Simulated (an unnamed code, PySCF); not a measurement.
B(F)(Me)2(OH2) (C2H8BFO), SMILES CB(C)F.O (of its parts, which are bonded in the computed structure), neutral, multiplicity 1. Atoms are numbered in the order given.

```xyz
13

B      0.1931    -0.1195    -0.2046
F      0.7742     1.0416    -0.6835
C      1.1002    -0.9757     0.7799
H      1.6511    -0.3571     1.5107
H      1.8640    -1.5064     0.1839
H      0.5315    -1.7421     1.3305
C     -0.8380    -0.8187    -1.1909
H     -1.5064    -0.1015    -1.6999
H     -1.4588    -1.5809    -0.6934
H     -0.2710    -1.3334    -1.9870
O     -0.9862     0.7064     1.0210
H     -1.4861     1.3391     0.4810
H     -0.4078     1.2535     1.5760
```

Geometry: B3LYP-D3(BJ)/def2-SVP. The structure was generated by enumeration; whether it is a known compound was not checked.

Two levels are set side by side: PBE-D3(BJ)/def2-SVP (unnamed code) and B3LYP-D3(BJ)/def2-SVP (unnamed code). Each level has its own optimised geometry; the coordinates shown are those of the second. Frequencies come from the Hessian of PySCF at each geometry. Differences are taken from unrounded values.

| quantity | B3LYP-D3(BJ) |
|---|---|
| mean bond length (Å) | 1.193 |
| bond B1–F2 (Å) | 1.384 |
| bond B1–C3 (Å) | 1.589 |
| bond B1–C7 (Å) | 1.589 |
| bond C3–H4 (Å) | 1.105 |
| bond C3–H5 (Å) | 1.105 |
| bond C3–H6 (Å) | 1.102 |
| bond C7–H8 (Å) | 1.105 |
| bond C7–H9 (Å) | 1.102 |
| bond C7–H10 (Å) | 1.105 |
| bond O11–H12 (Å) | 0.971 |
| bond O11–H13 (Å) | 0.971 |
| highest harmonic wavenumber (cm⁻¹) | 3845 |
| mean harmonic wavenumber (cm⁻¹) | 1393 |
| zero-point energy (kcal/mol) | 65.73 |

What does PBE-D3(BJ) give, and how far is it from B3LYP-D3(BJ)? (Estimate from the structure and the level; the computed values follow.)


```
quantity                            PBE-D3(BJ)  PBE-D3(BJ) minus B3LYP-D3(BJ)
----------------------------------  ----------  -----------------------------
mean bond length (Å)                     1.201                          0.008
bond B1–F2 (Å)                           1.398                          0.015
bond B1–C3 (Å)                           1.596                          0.007
bond B1–C7 (Å)                           1.596                          0.007
bond C3–H4 (Å)                           1.112                          0.007
bond C3–H5 (Å)                           1.111                          0.007
bond C3–H6 (Å)                           1.109                          0.007
bond C7–H8 (Å)                           1.112                          0.007
bond C7–H9 (Å)                           1.109                          0.007
bond C7–H10 (Å)                          1.111                          0.007
bond O11–H12 (Å)                         0.980                          0.009
bond O11–H13 (Å)                         0.980                          0.009
highest harmonic wavenumber (cm⁻¹)        3730                           -116
mean harmonic wavenumber (cm⁻¹)           1362                            -31
zero-point energy (kcal/mol)             64.25                          -1.48
```

GGA bonds tend to be longer and softer than those of functionals with exact exchange. Differences between two approximate levels are no errors against the true value.
